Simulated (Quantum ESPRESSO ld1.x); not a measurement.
All-electron atom: Pa23+ in [Xe] 4f14 (the NIST ground configuration). All-electron calculation, scalar-relativistic Kohn-Sham, LDA (Slater exchange, VWN5 correlation), spin-polarised, spherical densities, point nucleus. Program: ld1.x of Quantum ESPRESSO 7.5. Some entries of the table are withheld. Estimate them.

orbital  occ.  eigenvalue (hartree)  <r^2> (bohr^2)  <1/r> (bohr^-1)
1s          2              -4171.96       0.0002697            120.6
2s          2              -793.350             (1)            28.39
2p          6              -664.793        0.003591            23.81
3s          2              -214.298         0.02583            10.48
3p          6              -178.517         0.02759            9.187
3d         10              -147.077             (2)            8.539
4s          2              -68.5277          0.1189              (3)
4p          6              -56.7722          0.1380            4.048
4d         10              -44.8218          0.1494            3.668
4f         14              -32.1078          0.1463            3.341
5s          2              -28.8934          0.4665            2.178
5p          6              -24.8800             (4)            1.941
5d          0                   (5)          0.6731            1.728
6s          0              -15.9557           1.379            1.253

Answer. 
(1) 2s <r^2> (bohr^2): 0.004036
(2) 3d <r^2> (bohr^2): 0.02293
(3) 4s <1/r> (bohr^-1): 4.586
(4) 5p <r^2> (bohr^2): 0.5583
(5) 5d eigenvalue (hartree): -20.4752

Cost: the run behind this took 0.88 s on one thread (processor not recorded).
